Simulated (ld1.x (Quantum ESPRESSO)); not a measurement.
## Scattering properties, PAW potential for Cm (Z = 96)

```json
{
  "Element": "curium (Cm)",
  "Generator": "ld1.x (Quantum ESPRESSO) 7.5",
  "Type": "PAW",
  "Functional": "LDA (PZ)",
  "Relativity": "scalar-relativistic",
  "Frozen core": "[Xe] 4f14 5d10",
  "Valence charge": "18",
  "Reference configuration": "5f7 6s2 6p6 6d1.5 7s1.5 7p0",
  "Partial waves": "6s (bound): rcut 1.70, rcutus 2.10 bohr; 7s (bound): rcut 1.70, rcutus 2.10 bohr; 6p (bound): rcut 2.85, rcutus 3.25 bohr; 7p (bound, empty): rcut 2.85, rcutus 3.25 bohr; 6d (bound): rcut 3.20, rcutus 4.15 bohr; 6d channel at 3.1 Ry: rcut 3.20, rcutus 4.15 bohr; 5f (bound): rcut 1.15, rcutus 1.30 bohr; 5f channel at 3.45 Ry: rcut 1.15, rcutus 1.30 bohr",
  "Local potential": "all-electron potential smoothed inside 1.90 bohr (lloc = -1)",
  "Core correction": "a·sin(br)/r model core, default radius (ld1.x builds one for every PAW set, though the input has nlcc=.false.)",
  "Augmentation charge": "PSQ, inside the norm-conserving radii"
}
```

The phase is arctan(r·u′/u) with u = r·R(r), unwrapped; energies in Ry, scanned from -6 to 5 Ry. A pole is an energy at which the radial function vanishes at the test radius. The pseudo phase is shifted by a multiple of π to meet the all-electron one at the reference energy, and phase errors are pseudo minus all-electron; the curves can meet again beyond the range given. Levels narrower than the energy grid can be missing from the lists of poles.

```csv
channel,radius (bohr),reference energy (Ry),"poles, all-electron","poles, pseudo",unbroken range about the reference energy with phases within 0.05 rad,phase error 1 Ry above the reference energy (rad)
s,4.50,-0.34,"0.06, 2.89","0.06, 3.16",below 1.0,+0.006
d,4.50,-0.15,"0.02, 2.13","0.02, 2.12",below 3.6,-0.041
f,4.50,-0.48,"-0.47, 1.53, 4.17","-0.47, 1.53, 4.17",the whole range,+0.000
```

The ghost test of this file was not conclusive. Its overlap operator is not positive definite in a basis up to 400 Ry (lowest eigenvalue s -97.94, p -0.46), so the file is unfit for use: the generalised eigenproblem breaks down once the basis is large enough, and its test numbers describe a broken file.

Phases in the f channel:

```csv
E (Ry),all-electron,pseudo
-6.00,1.482,1.482
-5.48,1.478,1.478
-4.96,1.474,1.474
-4.44,1.468,1.468
-3.92,1.462,1.462
-3.40,1.455,1.455
-2.88,1.446,1.446
-2.36,1.434,1.434
-1.84,1.419,1.419
-1.32,1.396,1.396
-0.80,1.358,1.358
-0.28,-1.837,-1.837
0.24,-2.048,-2.047
0.76,-3.828,-3.828
1.28,-4.621,-4.621
1.80,-4.787,-4.787
2.32,-5.013,-5.013
2.84,-7.191,-7.190
3.36,-7.720,-7.720
3.88,-7.820,-7.820
4.40,-7.878,-7.878
4.92,-7.939,-7.939
```

The calculation behind this took 3 s (wall time) on one thread (processor not recorded).
